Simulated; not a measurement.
pyridine (C5H5N), singlet, at a GFN2-xTB geometry. Base run: PBE/6-31G.

Geometry (Å):
```xyz
11

N      0.0074    -0.0020     1.3989
C     -0.0073     0.0020    -1.3735
C      0.0059     1.1323     0.7205
C      0.0017    -1.1343     0.7172
C     -0.0058    -1.1911    -0.6686
C     -0.0013     1.1931    -0.6651
H     -0.0130     0.0036    -2.4544
H      0.0108     2.0337     1.3198
H      0.0032    -2.0376     1.3139
H     -0.0103    -2.1412    -1.1804
H     -0.0022     2.1446    -1.1743
```
Charge 0, spin multiplicity 1.
All else is at the program's defaults.
Base energy -247.90131 Eh.

Each row names what was changed in the base input (with any setting that the change needs).

| change | ΔE vs base (kcal/mol) |
|---|---|
| base | 0.000 |
| fitting.mean_field = cc-pVTZ-JKFIT | -0.030 |
| nuclear_model = gaussian | 0.014 |
| final_grid = 14, 28, 59 | 0.000 |
| point_charge = charge:0.5 position_ang:4.1145, -3.1739, -2.0758 | 0.302 |
| fitting.mean_field = def2-universal-JKFIT | -0.047 |
| final_grid = 4, 8, 17 | ___ |
| lower_state_search = off | 0.000 |
| lower_state_search = full | 0.000 |
| point_charge = charge:1.0 position_ang:-0.0889, 3.1398, 4.3659 | -6.53 |
| final_grid = 6, 12, 29 | 0.012 |

### Question
Fill in the missing entries.

### Answer

- final_grid = 4, 8, 17, ΔE vs base (kcal/mol): 0.498
